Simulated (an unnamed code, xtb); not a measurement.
# Two isomers of C5H9NSi

Structure X: `CC[Si@@H]1C=CC=N1`, a singlet. Structure Y: `C#C[C@@H]1CN[SiH2]C1`, a singlet. Both are isolated molecules in the gas phase, relaxed with B3LYP-D3(BJ)/def2-SVP; the shapes shown needn't be the lowest conformers.

X (Å):

```yaml
atoms:
  - { symbol: C, position_ang: [0.9209, 2.0083, -1.9426] }
  - { symbol: C, position_ang: [0.0844, 1.7241, -0.6875] }
  - { symbol: C, position_ang: [-0.5270, -1.3592, -1.1489] }
  - { symbol: C, position_ang: [-1.5161, -1.8906, -0.3982] }
  - { symbol: C, position_ang: [-1.6423, -1.2846, 0.9703] }
  - { symbol: N, position_ang: [-0.8465, -0.3480, 1.3336] }
  - { symbol: Si, position_ang: [0.2482, -0.0365, -0.0444] }
  - { symbol: H, position_ang: [0.6256, 1.3579, -2.7823] }
  - { symbol: H, position_ang: [1.9954, 1.8416, -1.7609] }
  - { symbol: H, position_ang: [0.8037, 3.0510, -2.2794] }
  - { symbol: H, position_ang: [0.3693, 2.4045, 0.1340] }
  - { symbol: H, position_ang: [-0.9865, 1.9081, -0.8800] }
  - { symbol: H, position_ang: [1.6608, -0.3355, 0.3269] }
  - { symbol: H, position_ang: [-0.3174, -1.6983, -2.1656] }
  - { symbol: H, position_ang: [-2.1942, -2.6899, -0.7179] }
  - { symbol: H, position_ang: [-2.4321, -1.6586, 1.6474] }
```

Y (Å):

```xyz
16

C    -0.3137   -0.6032    2.3005
C     0.0475   -0.9263    1.1899
C     0.4672   -1.3091   -0.1564
C     0.7242   -0.0862   -1.0720
C    -0.5448   -2.2412   -0.8816
N     0.8554   -0.6108   -2.4250
Si   -0.0501   -2.0706   -2.7055
H    -0.6306   -0.3203    3.2862
H     1.4260   -1.8528   -0.0765
H     1.6406    0.4362   -0.7488
H    -0.1150    0.6306   -0.9576
H     1.2016    0.0335   -3.1252
H     0.7796   -3.1903   -3.2470
H    -1.2322   -1.9346   -3.6145
H    -1.5688   -1.8545   -0.7466
H    -0.5226   -3.2606   -0.4702
```

Runs give these differences E(Y) − E(X): GFN2-xTB −3.5 kJ/mol; HF/STO-3G +90.3 kJ/mol (at GFN2-xTB geometries); r2SCAN-D4/def2-SVP +107.6 kJ/mol (at GFN2-xTB geometries).

Problem. Estimate E(Y) − E(X) at the level CCSD(T)/def2-SVP + ΔMP2/def2-TZVPP.

Solution. Calculated at CCSD(T)/def2-SVP + ΔMP2/def2-TZVPP: E(Y) − E(X) = +100.1 kJ/mol, so structure X lies lower.

The same difference at several levels:

```
                             level               geometry  E(Y) − E(X) (kJ/mol)  departure from the last row (kJ/mol)  job, with rough time for the two
                          GFN2-xTB               GFN2-xTB                    −3.5                                −103.6                      optimisation
                         HF/STO-3G               GFN2-xTB                   +90.3                                  −9.8              single point, 0.32 s
                r2SCAN-D4/def2-SVP               GFN2-xTB                  +107.6                                  +7.5               single point, 3.4 s
             B3LYP-D3(BJ)/def2-SVP  B3LYP-D3(BJ)/def2-SVP                  +106.8                                  +6.8                optimisation, 33 s
                       HF/def2-SVP  B3LYP-D3(BJ)/def2-SVP                   +92.4                                  −7.7           part of the CCSD(T) run
                      MP2/def2-SVP  B3LYP-D3(BJ)/def2-SVP                   +85.9                                 −14.1           part of the CCSD(T) run
                  CCSD(T)/def2-SVP  B3LYP-D3(BJ)/def2-SVP                   +96.8                                  −3.3                      single point
CCSD(T)/def2-SVP + ΔMP2/def2-TZVPP  B3LYP-D3(BJ)/def2-SVP                  +100.1                                                      single point, 59 s
```

As drawn, Y has 1 C≡C, 1 C–C, 1 C–N, 1 N–H, 1 Si–H in place of 1 C–Si, 1 C=C, 1 C=N, 2 C–H.

GFN2-xTB puts the two in the other order. The largest departure from CCSD(T)/def2-SVP + ΔMP2/def2-TZVPP is that of GFN2-xTB, 103.6 kJ/mol. The last row adds to CCSD(T) the change of the MP2 difference between the two basis sets, here +3.3 kJ/mol.

With thermal terms from frequencies at re-optimised GFN2-xTB minima (ideal gas, soft modes damped towards free rotors, one conformer each, 298.15 K, 1 atm): the zero-point term adds −7.0 kJ/mol; ΔH is +93.0 and ΔG +94.5 kJ/mol.

The correlated steps freeze 11 core orbitals. Run with the unnamed code, xtb 6.7.1; the last row on 4 threads of Arm Neoverse V2 on a shared host.
